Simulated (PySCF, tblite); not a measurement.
Isomers of C2H10SSi2, one GFN2-xTB conformer each. Single-point energies are computed at PBE0/pcSseg-1 (PySCF, gas phase, no added dispersion term), electronic only.

| SMILES | GFN2-xTB relative energy (kcal/mol) |
| --- | --- |
| CC[SiH2]S[SiH3] | 0.0 |
| CS[SiH2]C[SiH3] | 25.7 |

Conformers: `[CH3:1][CH2:2][SiH2:3][S:4][SiH3:5]` with C1–C2–Si3–S4 180°, C2–Si3–S4–Si5 180°; `[CH3:1][S:2][SiH2:3][CH2:4][SiH3:5]` with C1–S2–Si3–C4 -179°, S2–Si3–C4–Si5 71°.

Q: What does PBE0/pcSseg-1 give for the same structures?

A: 
```json
{"SMILES": "CC[SiH2]S[SiH3]", "PBE0/pcSseg-1 E (Eh)": "-1058.91597", "PBE0/pcSseg-1 (kcal/mol)": "0.0", "GFN2-xTB (kcal/mol)": "0.0", "point group": "Cs"}
{"SMILES": "CS[SiH2]C[SiH3]", "PBE0/pcSseg-1 E (Eh)": "-1058.89246", "PBE0/pcSseg-1 (kcal/mol)": "14.8", "GFN2-xTB (kcal/mol)": "25.7", "point group": "C1"}
```

Both levels put the same isomer lowest. 

Q: Which frontier levels, dipoles and rotational constants go with these structures?

A: 
```tsv
SMILES	HOMO (eV, PBE0/pcSseg-1)	LUMO (eV)	dipole (D)	A, B, C (MHz)
CC[SiH2]S[SiH3]	-7.18	0.00	1.43	8208, 924.8, 856.1
CS[SiH2]C[SiH3]	-6.73	0.13	1.46	5006, 1076, 968.9
```

Q: What happens when harmonic zero-point energies from GFN2-xTB frequencies are added?

A: 
```
         SMILES  ZPE (kcal/mol)  electronic (kcal/mol)  with ZPE (kcal/mol)
CC[SiH2]S[SiH3]            67.6                    0.0                  0.0
CS[SiH2]C[SiH3]            66.2                   14.8                 13.3
```

The zero-point energies span 1.4 kcal/mol. The order is unchanged.

Wall times with 15 atoms in the input, where recorded: PBE0/pcSseg-1 NMR shielding in PySCF (2 runs), 48 to 58 s each. They ran on one thread of Intel Xeon at 2.5 GHz (where recorded). Each time covers all that its run computed. Some hosts were shared with other jobs.
